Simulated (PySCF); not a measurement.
C$_{2}$H$_{10}$Ga$_{2}$O$_{2}$, singlet, at a GFN2-xTB geometry (such geometries of metal compounds can be far from the true shape); CASSCF(2,3)/STO-3G (PySCF).

PySCF was given this input:
```python
from pyscf import gto, scf, mcscf
import numpy

mol = gto.M(
    atom='''
Ga    1.46863103   -0.22050833   -0.02915161
Ga   -1.47521435    0.24762211   -0.20045179
O     0.18679890    1.25815343    0.01597266
C     0.39562160    2.65131065    0.24110146
H     1.28643318    2.79084445    0.86099687
H     0.53579475    3.17207691   -0.71027023
H    -0.47383367    3.07173943    0.75544532
H     2.13468002   -0.40761761    1.35235989
H     2.22618354   -0.25695071   -1.37333883
O    -0.20113874   -1.23695377   -0.13607512
C    -0.42807584   -2.64435011   -0.08262054
H    -1.40030197   -2.83923091    0.38003603
H    -0.41924890   -3.06821007   -1.09069432
H     0.35839099   -3.11828778    0.51240136
H    -2.31867001    0.30000924    1.09302453
H    -2.04988469    0.42359946   -1.62203708
''',
    basis='sto-3g',
    verbose=4,
)

mf = scf.RHF(mol)
mf.kernel()
mc = mcscf.CASSCF(mf, 3, 2)
mc.fix_spin_(ss=0.0)
mc.kernel()
occ = numpy.linalg.eigvalsh(mc.fcisolver.make_rdm1(mc.ci, mc.ncas, mc.nelecas))[::-1]
ss = mc.fcisolver.spin_square(mc.ci, mc.ncas, mc.nelecas)[0]
print('natural occupations', occ.round(4), ' <S^2>', round(ss, 4))
```

Task: Predict the main parts of the log of this PySCF run.

Result: 
```
PySCF version 2.14.0

[INPUT] verbose = 4
[INPUT] num. atoms = 16
[INPUT] num. electrons = 100
[INPUT] charge = 0
[INPUT] spin (= nelec alpha-beta = 2S) = 0
[INPUT] symmetry False subgroup None
[INPUT] Mole.unit = angstrom
[INPUT] Symbol           X                Y                Z      unit          X                Y                Z       unit  Magmom
[...]
nuclear repulsion = 810.565986490122
number of shells = 38
number of NR pGTOs = 198
number of NR cGTOs = 66
basis = sto-3g
ecp = {}

******** <class 'pyscf.scf.hf.RHF'> ********
method = RHF
initial guess = minao
damping factor = 0
level_shift factor = 0
DIIS = <class 'pyscf.scf.diis.CDIIS'>
diis_start_cycle = 1
diis_space = 8
diis_damp = 0
SCF conv_tol = 1e-09
SCF conv_tol_grad = None
SCF max_cycles = 50
direct_scf = True
direct_scf_tol = 1e-13
Set gradient conv threshold to 3.16228e-05
Initial guess from minao.
init E= -4025.57734058299
[...]
cycle= 1 E= -4029.86967370847  delta_E= -4.29  |g|= 0.898  |ddm|= 4.45
[...]
cycle= 2 E= -4030.17931079691  delta_E= -0.31  |g|= 0.321  |ddm|= 1.85
[...]
cycle= 3 E= -4030.21335969693  delta_E= -0.034  |g|= 0.0661  |ddm|= 0.483
[...]
cycle= 4 E= -4030.21602856076  delta_E= -0.00267  |g|= 0.0238  |ddm|= 0.131
[...]
cycle= 5 E= -4030.21680414394  delta_E= -0.000776  |g|= 0.0113  |ddm|= 0.092
[...]
cycle= 6 E= -4030.21711746718  delta_E= -0.000313  |g|= 0.0035  |ddm|= 0.0875
[...]
cycle= 7 E= -4030.21714600501  delta_E= -2.85e-05  |g|= 0.00118  |ddm|= 0.0284
[...]
cycle= 8 E= -4030.21714842072  delta_E= -2.42e-06  |g|= 0.000417  |ddm|= 0.00715
[...]
cycle= 9 E= -4030.21714873842  delta_E= -3.18e-07  |g|= 0.000112  |ddm|= 0.00275
[...]
cycle= 10 E= -4030.21714875757  delta_E= -1.91e-08  |g|= 2.21e-05  |ddm|= 0.00075
[...]
cycle= 11 E= -4030.21714875816  delta_E= -5.95e-10  |g|= 6.39e-06  |ddm|= 0.000112
[...]
Extra cycle  E= -4030.21714875817  delta_E= -1.27e-11  |g|= 3.23e-06  |ddm|= 1.88e-05
converged SCF energy = -4030.21714875817

******** <class 'pyscf.mcscf.mc1step.CASSCF'> ********
CAS (1e+1e, 3o), ncore = 49, nvir = 14
max_cycle_macro = 50
max_cycle_micro = 4
conv_tol = 1e-07
conv_tol_grad = None
orbital rotation max_stepsize = 0.02
orbital rotation threshold for CI restart = 0.01
augmented hessian ah_max_cycle = 30
augmented hessian ah_conv_tol = 1e-12
augmented hessian ah_linear dependence = 1e-14
augmented hessian ah_level shift = 1e-08
augmented hessian ah_start_tol = 2.5
augmented hessian ah_start_cycle = 3
augmented hessian ah_grad_trust_region = 3
[...]
CASCI E = -4030.21717430795  S^2 = 0.0000000
[...]
macro iter  40 (  7 JK    2 micro), CASSCF E = -4030.22753785904  dE = -1.28562643e-04  S^2 = 0.0000000
               |grad[o]|=0.00156  |grad[c]|=0.00102  |ddm|=0.00113  |maxRot[o]|=0.0368
macro iter  41 (  6 JK    2 micro), CASSCF E = -4030.22761333453  dE = -7.54754878e-05  S^2 = 0.0000000
               |grad[o]|=0.000996  |grad[c]|=0.00151  |ddm|=0.000896  |maxRot[o]|=0.0363
macro iter  42 (  9 JK    3 micro), CASSCF E = -4030.22768970244  dE = -7.63679154e-05  S^2 = 0.0000000
               |grad[o]|=0.000715  |grad[c]|=0.0098  |ddm|=0.0106  |maxRot[o]|=0.065
macro iter  43 ( 20 JK    4 micro), CASSCF E = -4030.22818731754  dE = -4.97615103e-04  S^2 = 0.0000000
               |grad[o]|=0.00169  |grad[c]|=0.00934  |ddm|=0.00562  |maxRot[o]|=0.091
macro iter  44 ( 21 JK    4 micro), CASSCF E = -4030.22882706109  dE = -6.39743542e-04  S^2 = 0.0000000
               |grad[o]|=0.00374  |grad[c]|=0.0318  |ddm|=0.0238  |maxRot[o]|=0.0686
macro iter  45 ( 21 JK    4 micro), CASSCF E = -4030.22959565879  dE = -7.68597699e-04  S^2 = 0.0000000
               |grad[o]|=0.0056  |grad[c]|=0.0319  |ddm|=0.0229  |maxRot[o]|=0.0588
macro iter  46 ( 21 JK    4 micro), CASSCF E = -4030.23032143133  dE = -7.25772541e-04  S^2 = 0.0000000
               |grad[o]|=0.0066  |grad[c]|=0.0323  |ddm|=0.0211  |maxRot[o]|=0.0492
macro iter  47 ( 21 JK    4 micro), CASSCF E = -4030.23093112274  dE = -6.09691410e-04  S^2 = 0.0000000
               |grad[o]|=0.00711  |grad[c]|=0.0308  |ddm|=0.0179  |maxRot[o]|=0.0417
macro iter  48 ( 21 JK    4 micro), CASSCF E = -4030.23128146978  dE = -3.50347048e-04  S^2 = 0.0000000
               |grad[o]|=0.00721  |grad[c]|=0.0269  |ddm|=0.0141  |maxRot[o]|=0.0444
macro iter  49 ( 21 JK    4 micro), CASSCF E = -4030.23128371305  dE = -2.24326322e-06  S^2 = 0.0000000
               |grad[o]|=0.00699  |grad[c]|=0.0253  |ddm|=0.0115  |maxRot[o]|=0.0456
macro iter  50 ( 19 JK    4 micro), CASSCF E = -4030.23178195591  dE = -4.98242866e-04  S^2 = 0.0000000
               |grad[o]|=0.00698  |grad[c]|=0.0215  |ddm|=0.00816  |maxRot[o]|=0.0466
1-step CASSCF not converged,  50 macro (761 JK 163 micro) steps
CASSCF canonicalization
Density matrix diagonal elements [1.98332785 0.01325385 0.00341831]
CASSCF energy = -4030.23178195591
CASCI E = -4030.23178195591  E(CI) = -2.17285340582157  S^2 = 0.0000000
natural occupations [1.9837e+00 1.5900e-02 4.0000e-04]  <S^2> 0.0
```

Convergence was not reached.
